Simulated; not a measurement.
Neutral polonium, 84 electrons, occupied as [Hg] 6p3 7s1 (not the ground configuration).

Calculated with a radial shooting solver on a logarithmic mesh with Libxc functionals: Dirac Kohn-Sham, PBE, spin-unpolarised, spherical densities, finite nucleus; open shells fill j = l - 1/2 first; Fermi nuclear charge, rms radius 5.5628 fm.

Energy parts (hartree):
| part | energy |
|---|---|
| total | -22240.2580 |
| kinetic | 26096.3822 |
| electron-nucleus | -56446.6220 |
| Hartree | 8516.8512 |
| exchange-correlation | -406.8694 |

Orbitals (lengths in bohr, moments of r in powers of bohr; r(90%) holds 90 % of the orbital's charge):
orbital  occ.  eigenvalue (hartree)  r(90%)       <r^4>  small-component weight
1s1/2       2             -3419.081  0.0285   3.139e-07                1.03e-01
2s1/2       2             -616.6536   0.102  0.00004450                2.39e-02
2p1/2       2             -593.0569  0.0887  0.00002605                2.40e-02
2p3/2       4             -502.7970   0.101  0.00004326                2.10e-02
3s1/2       2             -149.7260   0.248    0.001600                8.09e-03
3p1/2       2             -138.9791   0.239    0.001379                8.04e-03
3p3/2       4             -118.7007   0.263    0.002000                7.15e-03
3d3/2       4             -101.0355   0.237    0.001301                7.04e-03
3d5/2       6             -96.75278   0.243    0.001452                6.80e-03
4s1/2       2             -34.90095   0.531     0.03446                2.82e-03
4p1/2       2             -30.19267   0.538     0.03604                2.72e-03
4p3/2       4             -25.16208   0.587     0.05124                2.38e-03
4d3/2       4             -17.48979   0.607     0.05787                2.17e-03
4d5/2       6             -16.55095   0.623     0.06415                2.09e-03
4f5/2       6              -6.57366   0.672     0.08916                1.73e-03
5s1/2       2              -6.40114    1.15      0.7728                7.89e-04
4f7/2       8              -6.35399   0.682     0.09421                1.70e-03
5p1/2       2              -4.74220    1.23       1.015                7.00e-04
5p3/2       4              -3.74567    1.36       1.505                5.91e-04
5d3/2       4              -1.40497    1.72       3.844                4.02e-04
5d5/2       6              -1.27855    1.78       4.442                3.77e-04
6s1/2       2              -0.72376    2.95       32.83                1.36e-04
6p1/2       2              -0.36809    3.65       77.31                9.09e-05
6p3/2       1              -0.27006    4.20       136.5                6.87e-05
7s1/2       1              -0.07049    9.28        3157                1.29e-05

The highest occupied level is 7s1/2 at -1.918 eV. The electron density at the nucleus is 3.216e+06 e/bohr^3.

The run behind this needed 0.24 s (wall time) on one thread (processor not recorded).
